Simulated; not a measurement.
CH$_{2}$BNOS, SMILES `SB1N=CO1` at its PBE0-D4/def2-TZVP geometry, where that method's forces vanish. Total charge 0; spin multiplicity 1.

```xyz
7

S    -0.8015   -1.5878    1.2865
B    -0.2528   -0.2930    0.2119
N     1.0367    0.3864   -0.0987
C     0.2385    1.0023   -0.8803
O    -1.0388    0.4761   -0.7096
H     0.4279   -1.7920    1.7903
H     0.3900    1.8080   -1.6001
```

(1) What forces (eV/Å) does PBE-D4/def2-TZVPP give on these atoms? (Best estimate.)

Answers

(1) The program gave:
```
S1  -0.321 -0.116  0.028
B2   0.060 -0.248  0.247
N3   0.993 -0.261  0.498
C4   0.050  0.448 -0.411
O5  -1.045  0.015 -0.279
H6   0.241 -0.031  0.090
H7   0.023  0.192 -0.174
```

Wall-clock time of a run on this molecule: PBE0-D4/def2-TZVP vibrational analysis, 1.8 min. It ran on 2 threads of Arm Neoverse V1. Shared host; development build.
